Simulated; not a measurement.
Q: The nobelium ion No4+, configuration [Xe] 4f14 5d10 5f(up 6.5, down 6.5) 6p6 6s(up 1, down 0) (fractional occupations, a model configuration). Method: scalar-relativistic Kohn-Sham, LDA (Slater exchange, Perdew-Wang correlation), spin-polarised, spherical densities, finite nucleus; Fermi nuclear charge, rms radius 5.9 fm (estimated from 0.836 A^(1/3) + 0.57 fm); computed with a radial shooting solver on a logarithmic mesh with Libxc functionals. Some entries of the table are withheld. Estimate them.

orbital,occ.,eigenvalue (eV),<r> (bohr)
1s up,1,-149880.3,0.01162
1s down,1,-149880.2,0.01162
2s up,1,-29242.11,0.04873
2s down,1,-29242.04,0.04873
2p up,3,-23300.82,0.04692
2p down,3,-23300.76,0.04692
3s up,1,-7650.926,0.1262
3s down,1,-7650.867,0.1262
3p up,3,-6039.286,0.1329
3p down,3,-6039.228,0.1329
3d up,5,-4857.029,0.1216
3d down,5,-4856.972,0.1216
4s up,1,-2093.055,0.2704
4s down,1,-2092.970,0.2704
4p up,3,-1568.921,0.2961
4p down,3,-1568.827,0.2961
4d up,5,-1118.678,0.3058
4d down,5,-1118.577,0.3058
4f up,7,-668.8506,0.2946
4f down,7,-668.7535,0.2946
5s up,1,-521.3911,0.5451
5s down,1,-521.2241,0.5451
5p up,3,-351.5304,0.6207
5p down,3,-351.3233,0.6204
5d up,5,(1),(2)
5d down,5,(3),(4)
6s up,1,-110.7973,1.181
6s down,0,-110.0769,1.181
6p up,3,-70.0657,1.464
6p down,3,-69.4756,1.469
5f up,6.5,(5),0.9831
5f down,6.5,(6),0.9826

A: 
(1) 5d up eigenvalue (eV): -195.5625
(2) 5d up <r> (bohr): 0.7145
(3) 5d down eigenvalue (eV): -195.2479
(4) 5d down <r> (bohr): 0.7139
(5) 5f up eigenvalue (eV): -53.5377
(6) 5f down eigenvalue (eV): -53.0272

Time and hardware: the run behind this took 0.68 s of wall time on one thread (processor not recorded).
